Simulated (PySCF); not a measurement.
Predicted microwave data (PySCF, PBE0-D3(BJ)/def2-SVP geometry optimisation, gas phase) for one isomer of C5H8BNO2:

| Quantity | Value |
| --- | --- |
| Rotational constants | A = 3912, B = 1131, C = 905.2 MHz |
| Dipole components | \|μa\| = 0.09 D, \|μb\| = 3.11 D, \|μc\| = 0.77 D |
| Inertial defect | -17.70 u·Å² |
| κ | -0.85 |

Problem. Which candidate fits, each taken in the one conformer that was computed?
A. `[CH3:1]/[N:2]=[CH:3]\[C:4]1=[O+:5][BH2-:6][O:7][CH:8]=[CH:9]1` with N2–C3–C4–O5 -2°, C4–O5–B6–O7 -40°, O5–B6–O7–C8 39°, B6–O7–C8–C9 -14°, C3–C4–C9–C8 -162°
B. `[N:1]#[C:2][CH2:3][C@@H:4]1[CH2:5][CH2:6][O:7][BH:8][O:9]1` with C2–C3–C4–C5 -62°, C3–C4–C5–C6 -172°, C4–C5–C6–O7 53°, C5–C6–O7–B8 -27°, C6–O7–B8–O9 0°

Solution. A. It is C/N=C\C1=[O+][BH2-]OC=C1, an asymmetric top, point group C1. The candidates at the same level (rigid rotor, commonest isotopes):

```tsv
SMILES	A (MHz)	B (MHz)	C (MHz)	μa (D)	μb (D)	μc (D)	Δ (u·Å²)	point group	rotor
N#CC[C@@H]1CCOBO1	4097	995.2	831.6	1.16	0.16	0.20	-23.42	C1	asymmetric top
C/N=C\C1=[O+][BH2-]OC=C1	3912	1131	905.2	0.09	3.11	0.77	-17.70	C1	asymmetric top
```

`N#CC[C@@H]1CCOBO1` has B 12 % too low. No structure here is proved a minimum.

Run times: of two timed runs behind this (PBE0-D3(BJ)/def2-SVP geometry optimisation; inputs of 17 atoms), the shorter took 79 s of wall time and the longer 4.5 min, on one thread of Arm Neoverse V1 or Arm Neoverse V2. The hosts were shared with other jobs, which can slow a run.
